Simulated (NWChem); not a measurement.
```json
[
 {"": "A", "SMILES": "C[O][Zn][F]", "formula": "CH3FOZn", "geometry optimised at": "PBE0/def2-SVP"},
 {"": "B", "SMILES": "[SiH3][Ge][I]", "formula": "GeSiH3I, singlet", "geometry optimised at": "PBE0/def2-SVP"},
 {"": "C", "SMILES": "F[Te]OC", "formula": "CH3FOTe", "geometry optimised at": "PBE0/def2-SVP"},
 {"": "D", "SMILES": "[SiH3][Ge][Cl]", "formula": "GeSiH3Cl, singlet", "geometry optimised at": "PBE0/def2-SVP"}
]
```

Rank by static isotropic polarisability, lowest first, as NWChem gives it at B3LYP/def2-SVPD; def2 core potentials past Kr. Flexible species stand in one conformer each, which need not be the lowest.

A (38.9 bohr³), C (58.4 bohr³), D (82.9 bohr³), B (107.3 bohr³)
